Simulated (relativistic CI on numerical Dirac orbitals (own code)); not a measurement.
Computed by Dirac-Coulomb-Breit CI, orbitals from a KLI potential per configuration, QED by a radiative potential, unscaled Slater integrals (own radial code, finite nucleus).

Configurations in the expansion (outside the closed core 1s2): 2s, 2p, 3s, 3p, 3d, 4s, 4p, 4d, 4f, 5s, 5p, 5d, 5f, 5g, 6s, 6p, 6d. Levels of other configurations are missing.

At this charge energies of transitions that change n are usually good to better than 1 %, and those within a shell (Δn = 0) to a few per cent.

Outline of the computed level scheme of Og CXVI. Lowest level of each configuration: 2s ²S1/2 at 0.0 eV; 2p ²P°1/2 at 135.1 eV; 3s ²S1/2 at 37601.9 eV; 3p ²P°1/2 at 37610.6 eV; 3d ²D3/2 at 42355.7 eV; 4s ²S1/2 at 49943.1 eV; 4p ²P°1/2 at 49943.5 eV; 4d ²D3/2 at 51893.4 eV; 4f ²F°5/2 at 52289.2 eV.

Some strong electric-dipole decays among the lowest 15 levels: 3d ²D3/2 → 2p ²P°1/2 (1.3e+16 s⁻¹); 3d ²D5/2 → 2p ²P°3/2 (1.1e+16 s⁻¹); 3p ²P°1/2 → 2s ²S1/2 (8.4e+15 s⁻¹); 4d ²D3/2 → 2p ²P°1/2 (5.2e+15 s⁻¹); 4d ²D5/2 → 2p ²P°3/2 (3.7e+15 s⁻¹); 3s ²S1/2 → 2p ²P°3/2 (3.2e+15 s⁻¹); 4p ²P°1/2 → 2s ²S1/2 (3.2e+15 s⁻¹); 4f ²F°5/2 → 3d ²D3/2 (2.5e+15 s⁻¹).

Timing: the calculation behind this needed 1.2 s of wall time on one thread (processor not recorded).
